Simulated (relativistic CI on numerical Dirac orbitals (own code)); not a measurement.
## Level scheme of Og117+

Computed by Dirac equation for one electron, model QED (radiative potential, 1s self-energy scaled to tabulated hydrogen-like ionisation energies) (own radial code, finite nucleus).

Configurations in the expansion: 1s, 2s, 2p, 3s, 3p, 3d, 4s, 4p, 4d, 4f, 5s, 5p, 5d, 5f, 5g, 6s, 6p, 6d. Levels of other configurations are missing.

The lowest level is 1s ²S1/2, with 100 % of that term; Hund's rules for 1s give ²S with J = 1/2, in agreement.

```tsv
No.	Configuration	Term	J	E (eV)	%	Landé g	Lifetime (s)
1	1s	²S	1/2	0	100	1.366	
2	2p	²P°	1/2	180154	100	0.492	7.82e-18
3	2s	²S	1/2	180881	100	1.831	
4	2p	²P°	3/2	197317	100	1.230	1.05e-17
5	3p	²P°	1/2	219479	100	0.594	3.24e-17
6	3s	²S	1/2	219685	100	1.931	1.79e-16
7	3d	²D	3/2	224569	100	0.753	5.76e-17
8	3p	²P°	3/2	224579	100	1.287	3.25e-17
9	3d	²D	5/2	225566	100	1.157	7.59e-17
10	4p	²P°	1/2	232377	100	0.628	8.25e-17
11	4s	²S	1/2	232459	100	1.964	3.20e-16
12	4d	²D	3/2	234464	100	0.773	1.28e-16
13	4p	²P°	3/2	234468	100	1.308	7.45e-17
14	4f	²F°	5/2	234890	100	0.832	3.24e-16
15	4d	²D	5/2	234891	100	1.176	1.71e-16
16	4f	²F°	7/2	235085	100	1.119	3.56e-16
17	5p	²P°	1/2	238012	100	0.642	1.68e-16
18	5s	²S	1/2	238052	100	1.979	5.66e-16
19	5d	²D	3/2	239053	100	0.783	2.44e-16
20	5p	²P°	3/2	239055	100	1.317	1.43e-16
21	5f	²F°	5/2	239272	100	0.841	6.10e-16
22	5d	²D	5/2	239273	100	1.185	3.24e-16
23	5g	²G	7/2	239372	100	0.873	1.12e-15
24	5f	²F°	7/2	239373	100	1.128	6.74e-16
25	5g	²G	9/2	239431	100	1.096	1.17e-15
26	6p	²P°	1/2	240945	100	0.650	2.98e-16
27	6s	²S	1/2	240968	100	1.986	9.34e-16
28	6d	²D	3/2	241535	100	0.788	4.14e-16
29	6p	²P°	3/2	241536	100	1.323	2.46e-16
30	6d	²D	5/2	241662	100	1.190	5.50e-16
```

Energies count from the lowest computed level; ° marks odd parity; lifetimes are radiative, by E1, M1, E2, M2 decay to levels of this space only; some are left blank where a channel outside the calculation adds to the decay or the decay crosses a small, uncertain gap.

Time and hardware: a run of the calculation behind this took 1.8 s of wall time on one thread (processor not recorded).
